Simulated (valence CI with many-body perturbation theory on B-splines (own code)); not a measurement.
**Rf I: what the settings do**

Calculated by relativistic CI+MBPT: four valence electrons over a frozen Dirac-Fock core [Rn] 5f14, radial functions for each j: 6 s, 6 p, 5 d, 5 f, 1 g, with the one-electron correlation potential Σ1, the two-electron term Σ2, the three-electron term Σ3, Breit, model QED; selected CI, second order for the rest, scaled by the run's own slope (own B-spline code, finite nucleus).

With an open or low-lying d shell, typical errors are a few hundred cm⁻¹, and configurations can be misplaced against each other by 1,000 to 3,000.

The reference run has the lowest level (6d3/2^2 7s^2) J=2 and an ionisation energy of 6.13810 eV. Its largest variational space holds 10000 state functions.

Levels are named by their leading jj configuration (3d3/2^4 stands for four electrons in 3d with j = 3/2), which in mixed levels can hold well under half, so a name can repeat and another be missing.

Changed runs:
A. scale of Σ1 1 → 0.8
B. QED terms on → off; natural orbitals for correlation on → off
C. three-electron term on → off
D. correlating orbitals by l 3 3 3 3 1 → 2 2 1 1 0; natural orbitals for correlation on → off (bad on purpose)

Excitation energies of the reference run in cm⁻¹, and shifts in cm⁻¹:

```tsv
Level	Reference	A	B	C	D
(6d3/2 7s^2 7p1/2) J=2	3090	-638	-583	-16	-502
(6d3/2 6d5/2 7s^2) J=3	4667	-307	+114	+0.6	+145
(6d3/2^2 7s^2) J=0	4951	-194	+109	-24	+96
(6d3/2 6d5/2 7s^2) J=2	7249	-331	+25	-29	+15
(6d3/2 6d5/2 7s^2) J=4	8172	-464	+431	+13	+481
(6d3/2 6d5/2 7s^2) J=1	8227	-321	-406	-23	-464
(6d3/2 7s^2 7p1/2) J=1	8801	-722	+660	+83	+855
(6d5/2 7s^2 7p1/2) J=2	11550	-994	-336	+39	-197
(6d5/2 7s^2 7p1/2) J=3	11719	-964	-316	-27	-216
(6d5/2^2 7s^2) J=2	13190	-660	+220	-21	+254
(6d5/2^2 7s^2) J=4	13743	-576	+1379	+30	+1440
(6d3/2 7s^2 7p3/2) J=2	15004	-966	+41	-42	+215
Ionisation energy (eV)	6.13810	-0.14996	+0.10273	+0.01286	+0.15410
```

Time and hardware: 5 timed runs behind this took 65 to 94 s of wall time each (median 90 s), on one thread of Arm Neoverse V2. The hosts were shared with other jobs, which can slow a run.
